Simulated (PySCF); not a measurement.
Isomers of C5H8F2O, mass 122.054 u with the commonest isotopes. Computed with CAM-B3LYP/def2-SVPD in PySCF (dipole) on a GFN2-xTB geometry, gas phase. One conformer each, none proved a minimum here; rigid rotors.

**Question.** Order these by dipole moment, largest first.
A. `[CH2:1]=[CH:2][C@H:3]([O:4][CH3:5])[CH:6]([F:7])[F:8]` with C1–C2–C3–O4 0°, C2–C3–O4–C5 160°, C2–C3–C6–F7 -163°
B. `[F:1][CH2:2][O:3][C@@H:4]1[CH2:5][CH2:6][C@H:7]1[F:8]` with F1–C2–O3–C4 72°, C2–O3–C4–C5 -178°, O3–C4–C5–C6 -133°, C4–C5–C6–C7 14°, C5–C6–C7–F8 -132°, O3–C4–C7–C6 131°
C. `[CH3:1][C@@:2]1([F:3])[CH2:4][CH2:5][C@H:6]([F:7])[O:8]1` with C1–C2–C4–C5 140°, C2–C4–C5–C6 -1°, C4–C5–C6–F7 104°, C5–C6–O8–C2 29°
D. `[CH2:1]=[CH:2][C@H:3]([CH2:4][F:5])[O:6][CH2:7][F:8]` with C1–C2–C3–C4 -100°, C2–C3–C4–F5 66°, C2–C3–O6–C7 -155°, C3–O6–C7–F8 -75°
E. `[CH3:1][CH2:2][C@@:3]([CH3:4])([F:5])[C:6](=[O:7])[F:8]` with C1–C2–C3–C4 180°, C2–C3–C6–O7 67°

**Answer.** C (3.88 D), E (2.84 D), B (2.13 D), D (1.87 D), A (1.41 D).

**Question.** Order these by rotational constant A, largest first.
A. `[CH2:1]=[CH:2][C@H:3]([CH2:4][F:5])[O:6][CH2:7][F:8]` with C1–C2–C3–C4 -100°, C2–C3–C4–F5 66°, C2–C3–O6–C7 -155°, C3–O6–C7–F8 -75°
B. `[CH3:1][O:2][CH2:3]/[CH:4]=[CH:5]\[CH:6]([F:7])[F:8]` with C1–O2–C3–C4 -178°, O2–C3–C4–C5 -164°, C4–C5–C6–F7 -55°
C. `[CH2:1]=[CH:2][C@H:3]([O:4][CH3:5])[CH:6]([F:7])[F:8]` with C1–C2–C3–O4 0°, C2–C3–O4–C5 160°, C2–C3–C6–F7 -163°
D. `[CH3:1][C@@:2]1([F:3])[CH2:4][CH2:5][C@H:6]([F:7])[O:8]1` with C1–C2–C4–C5 140°, C2–C4–C5–C6 -1°, C4–C5–C6–F7 104°, C5–C6–O8–C2 29°
E. `[CH3:1][CH2:2][C@@:3]([CH3:4])([F:5])[C:6](=[O:7])[F:8]` with C1–C2–C3–C4 180°, C2–C3–C6–O7 67°

**Answer.** B (5603 MHz), D (3371 MHz), A (2955 MHz), C (2318 MHz), E (2254 MHz).

**Question.** Order these by out-of-plane moment Σ m c² = (Ia + Ib − Ic)/2, smallest first.
A. `[CH3:1][O:2][CH2:3]/[CH:4]=[CH:5]\[CH:6]([F:7])[F:8]` with C1–O2–C3–C4 -178°, O2–C3–C4–C5 -164°, C4–C5–C6–F7 -55°
B. `[CH2:1]=[CH:2][C@H:3]([CH2:4][F:5])[O:6][CH2:7][F:8]` with C1–C2–C3–C4 -100°, C2–C3–C4–F5 66°, C2–C3–O6–C7 -155°, C3–O6–C7–F8 -75°
C. `[CH3:1][CH2:2][C@@:3]([CH3:4])([F:5])[C:6](=[O:7])[F:8]` with C1–C2–C3–C4 180°, C2–C3–C6–O7 67°
D. `[CH2:1]=[CH:2][C@H:3]([O:4][CH3:5])[CH:6]([F:7])[F:8]` with C1–C2–C3–O4 0°, C2–C3–O4–C5 160°, C2–C3–C6–F7 -163°
E. `[CH3:1][C@@:2]1([F:3])[CH2:4][CH2:5][C@H:6]([F:7])[O:8]1` with C1–C2–C4–C5 140°, C2–C4–C5–C6 -1°, C4–C5–C6–F7 104°, C5–C6–O8–C2 29°
F. `[F:1][CH2:2][O:3][C@@H:4]1[CH2:5][CH2:6][C@H:7]1[F:8]` with F1–C2–O3–C4 72°, C2–O3–C4–C5 -178°, O3–C4–C5–C6 -133°, C4–C5–C6–C7 14°, C5–C6–C7–F8 -132°, O3–C4–C7–C6 131°

**Answer.** D (12.98 u·Å²), A (14.13 u·Å²), B (19.36 u·Å²), F (29.82 u·Å²), E (57.99 u·Å²), C (93.03 u·Å²).

| SMILES | point group | Ia (u·Å²) | Ib (u·Å²) | Ic (u·Å²) | κ | μa (D) | μb (D) | μc (D) |
| --- | --- | --- | --- | --- | --- | --- | --- | --- |
| C=C[C@H](OC)C(F)F | C1 | 218.03 | 268.08 | 460.15 | 0.29 | 1.05 | 0.93 | 0.14 |
| C[C@@]1(F)CC[C@H](F)O1 | C1 | 149.91 | 285.76 | 319.69 | -0.79 | 0.86 | 3.67 | 0.91 |
| FCO[C@@H]1CC[C@H]1F | C1 | 147.56 | 381.20 | 469.12 | -0.79 | 1.41 | 0.95 | 1.30 |
| C=C[C@H](CF)OCF | C1 | 171.04 | 384.86 | 517.18 | -0.66 | 0.17 | 1.77 | 0.58 |
| CC[C@@](C)(F)C(=O)F | C1 | 224.18 | 268.32 | 306.45 | -0.23 | 2.38 | 1.11 | 1.09 |
| COC/C=C\C(F)F | C1 | 90.20 | 609.72 | 671.67 | -0.97 | 1.94 | 0.09 | 0.89 |

Run times: 6 timed runs behind this (TDDFT CAM-B3LYP/def2-SVPD; inputs of 16 atoms) needed 26 s to 2.6 min of wall time each (median 83 s), on one thread of various AMD EPYC, Arm Neoverse and Intel Xeon processors (where recorded). Some hosts were shared with other jobs, which can slow a run.
